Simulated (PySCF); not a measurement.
In(H)(Cl)2(MeCN) (C2H4Cl2InN), SMILES CC#N.[Cl][InH][Cl] (of its parts, which are bonded in the computed structure), neutral, multiplicity 1. Atoms are numbered in the order given.

```xyz
10

In    -0.7751     0.3575     0.1754
H     -2.3495    -0.1704     0.5809
Cl     0.6868     1.2808     1.7907
Cl    -0.2299     1.1020    -2.0038
C      2.3115    -3.4346    -0.4294
C      1.2818    -2.4434    -0.2099
N      0.4676    -1.6466    -0.0371
H      3.0388    -3.3998     0.3942
H      2.8281    -3.2230    -1.3767
H      1.8638    -4.4373    -0.4767
```
Charge 0, spin multiplicity 1.

Geometry optimised at PBE0-D3(BJ)/def2-SVP. The structure was generated by enumeration; whether it is a known compound was not checked. The def2 effective core potentials stand for the cores of In; spin–orbit coupling is left out.

Method: PySCF 2.14.0 with TDA-CAM-B3LYP/def2-SVPD.

Vertical excitations. Isolated molecule, no solvent.

```tsv
state	energy (eV)	λ (nm)	f	main pairs
S1	6.21	200	0.036	HOMO−1→LUMO 69 %, HOMO−1→LUMO+3 14 %
S2	6.29	197	0.003	HOMO−2→LUMO 74 %, HOMO−2→LUMO+3 13 %
S3	6.29	197	0.092	HOMO→LUMO 75 %, HOMO→LUMO+3 11 %
S4	6.49	191	0.063	HOMO−3→LUMO 75 %, HOMO−3→LUMO+3 14 %
S5	7.15	173	0.018	HOMO→LUMO+1 48 %, HOMO−1→LUMO+1 27 %
S6	7.16	173	0.014	HOMO−1→LUMO+1 41 %, HOMO→LUMO+1 32 %
S7	7.24	171	0.004	HOMO→LUMO+3 50 %, HOMO→LUMO+4 22 %, HOMO→LUMO 9 %
S8	7.33	169	0.001	HOMO−1→LUMO+3 58 %, HOMO−1→LUMO+4 19 %, HOMO−1→LUMO 10 %
S9	7.33	169	0.017	HOMO−2→LUMO+1 82 %
S10	7.39	168	0.006	HOMO−3→LUMO+1 55 %
T1	5.56	223	0	HOMO→LUMO 62 %, HOMO→LUMO+3 22 %
T2	5.77	215	0	HOMO−1→LUMO 71 %, HOMO−1→LUMO+3 18 %
T3	5.94	209	0	HOMO−2→LUMO 71 %, HOMO−2→LUMO+3 16 %
T4	6.08	204	0	HOMO−3→LUMO 68 %, HOMO−3→LUMO+3 13 %
```
Triplets are in the Tamm–Dancoff approximation.
